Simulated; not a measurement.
The numbers below are computed, except where a source is named.
Initial-state core-level shifts of the polonium ion Po+ when its valence configuration changes from [Hg] 6p3. Code: a radial shooting solver on a logarithmic mesh with Libxc functionals. Model: Dirac Kohn-Sham, PBEsol, spin-unpolarised, spherical densities, point nucleus; open shells fill j = l - 1/2 first. Shifts are changes of the shell-averaged eigenvalues in eV (positive: less bound).

valence,2s,3s,3d,5p
[Xe] 4f14 5d9.5 6s2 6p3.5,-3.501,-3.445,-3.462,-2.942
[Xe] 4f14 5d10 6s1 6p4,-2.031,-2.040,-2.036,-1.988
[Xe] 4f13 5d10 6s2 6p4,-23.894,-26.262,-26.073,-9.657
[Xe] 4f14 5d10 6p5,-3.985,-4.004,-3.996,-3.897
[Xe] 4f14 5d10 6s0.5 6p4.5,-3.017,-3.030,-3.024,-2.952
[Xe] 4f14 5d8 6s2 6p5,-14.136,-13.876,-13.950,-11.646
[Xe] 4f13 5d10 6s1 6p5,-25.859,-28.237,-28.043,-11.563
[Xe] 4f14 5d9 6s2 6p4,-7.023,-6.905,-6.940,-5.862
[Xe] 4f12 5d10 6s1 6p6,-50.539,-55.342,-54.963,-21.238

Timing: 10 timed runs behind this took 0.17 to 0.18 s of wall time each (median 0.18 s), on one thread (processor not recorded).
